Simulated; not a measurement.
Reactions of `[OH][SnH3]`.

Program: an electronic-structure code. Geometries: PBE0-D4/def2-TZVP. ΔE: electronic, gas phase. CBS: MP2 limit from def2 TZ/QZ plus the TZ coupled-cluster correction, frozen cores. This one scheme is used for every species. Functionals use def2-TZVPP. def2 core potentials past Kr. For Ge, Sn, Ti outer-core shells are correlated without core-valence functions, which leaves a few kJ/mol of doubt a bond. Scalar relativity is left out up to krypton. One conformer a species, not always the lowest. Close contacts that the SMILES don't draw, and that count in the energies: H···Al 1.96 Å in `[AlH2][SiH2][CH2][SnH3]`.

| reaction | CCSD(T)/CBS(def2) (kJ/mol) |
| --- | --- |
| `[OH][SnH3]` + `C[SiH2]N` → `C[SiH2][NH][SnH3]` + H₂O | 3 |
| `[OH][SnH3]` + `[SiH3]S` → `[SiH3][S][SnH3]` + H₂O | -59 |
| `[OH][SnH3]` + `C[O][Ti]([Cl])([Cl])[Cl]` → `C[O][SnH3]` + `[OH][Ti]([Cl])([Cl])[Cl]` | 29 |
| `[OH][SnH3]` + `C[SiH2]C` → `C[SiH](C)[SnH3]` + H₂O | ? |
| `[OH][SnH3]` + `[AlH2][SiH2]C[SiH3]` → `[AlH2][SiH2][CH2][SnH3]` + `O[SiH3]` | -69 |
| `[OH][SnH3]` + `C#CC(O)Cl` → `C#C[CH](Cl)[SnH3]` + `OO` | ? |
| `[OH][SnH3]` + `N[SiH3]` → `[SiH3][NH][SnH3]` + H₂O | ? |
| `[OH][SnH3]` + `BCB(C)O` → `[BH2][SnH2][OH]` + `CB(C)O` | 26 |
| `[OH][SnH3]` + `NB(O)Cl` → `[OH][SnH2][OH]` + `NBCl` | 75 |
| `[OH][SnH3]` + `F[Si](Cl)(Cl)[GeH3]` → `[OH][SnH2][Cl]` + `F[SiH](Cl)[GeH3]` | 1 |

Fill in the missing values. (Best estimate.)

The program gave: `[OH][SnH3]` + `C[SiH2]C` → `C[SiH](C)[SnH3]` + H₂O: -15.4 kJ/mol; `[OH][SnH3]` + `C#CC(O)Cl` → `C#C[CH](Cl)[SnH3]` + `OO`: +299.8 kJ/mol; `[OH][SnH3]` + `N[SiH3]` → `[SiH3][NH][SnH3]` + H₂O: +5.1 kJ/mol.

Largest T1 diagnostic: 0.024, for `[OH][Ti]([Cl])([Cl])[Cl]`.

Wall-clock times of runs on species here (3 to 14 atoms): PBE0-D4/def2-TZVPP single point (28 runs), 0.2 to 4.9 s each on 2 to 8 threads, plus one NVIDIA H100 GPU for one of the runs; PBE0-D4/def2-TZVP vibrational analysis (23 runs), 0.8 s to 3.3 min each on 2 to 8 threads. They ran on various AMD EPYC, Arm Neoverse and Intel Xeon processors (where recorded). Some hosts and some GPUs were shared with other jobs. The program was a development build.
